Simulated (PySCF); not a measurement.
H2N (SMILES [NH2-]), charge -1, singlet, at a GFN2-xTB geometry (in this run its highest filled SCF level lies above zero, so its values depend strongly on the basis, on diffuse functions most of all); SVWN5/6-31G** in PySCF.

A correct input:

PySCF was given this input:
```python
from pyscf import gto, scf, dft

mol = gto.M(
    atom='''
N 
H  1 1.052170
H  1 1.052170 2 100.908902
''',
    basis='6-31g**',
    charge=-1,
    verbose=3,
)

mf = dft.RKS(mol)
mf.xc = 'lda,vwn'
mf.kernel()
```

It converges to -55.36446 Eh.

Edit:
```diff
 mf.xc = 'lda,vwn'
+mf.max_cycles = 200
+mf.conv_tol = 1e-2
 mf.kernel()
```

Problem. Predict the outcome of the edited job.

Solution. mf.max_cycles is no attribute (max_cycle is), and conv_tol is loose. The run ends without an error and gives nearly the same energy, 60.4 µEh from the correct input's -55.36446 Eh.

Edit:
```diff
 mf.xc = 'lda,vwn'
+mf.max_cycle = 3
 mf.kernel()
```

Problem. What does the program do after this edit?

Solution. max_cycle is too small for the SCF. The run doesn't converge: `SCF not converged.`.

Edit:
```diff
 H  1 1.052170
-H  1 1.052170 2 100.908902
+H  1 100.908902 2 1.052170
 ''',
```

Problem. What does the program do after this edit?

Solution. Distance and angle are swapped in row 3. The run doesn't converge: `SCF not converged.`.

Edit:
```diff
     basis='6-31g**',
-    charge=-1,
 )
```

Problem. What happens when this is run?

Solution. The charge was left out. The run stops with an error: `RuntimeError: Electron number 9 and spin 0 are not consistent`.
